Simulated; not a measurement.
`CCOB(C)F` + CH₃OH → `COB(C)F` + `CCO`  (ligand exchange at a B–O bond)

Isolated molecules relaxed with PBE0-D4/def2-TZVP; ΔE leaves out vibrations. CCSD(T)/CBS is the MP2 limit (def2-TZVPP, def2-QZVPP) plus CCSD(T) − MP2 in def2-TZVPP, frozen cores. This one scheme is used for every species. Functionals use def2-TZVPP. B3LYP here is the variant with VWN-RPA as its local correlation; programs differ in this. Each species was taken in one conformer, which may not be the lowest.

| level | ΔE (kJ/mol) |
| --- | --- |
| ωB97M-V | 6.6 |
| PBE0 | 5.4 |
| B3LYP | 6.5 |
| HF/def2-QZVPP | 8.2 |

(1) What does CCSD(T)/CBS give? (Best estimate.)

Largest T1 diagnostic among the species: 0.012.

Results:

(1) The calculation gave: +7.7 kJ/mol. The listed levels differ from it by -1.1, -2.3, -1.2, 0.5 kJ/mol.

CCSD(T)/CBS has its own doubt, a few kJ/mol and more with outer-core shells, so smaller differences from it don't rank the levels.

Wall-clock time of a run on species here: CCSD(T)/def2-QZVPP single point, 87 s. It ran on 2 threads (processor not recorded). Development build of the program.
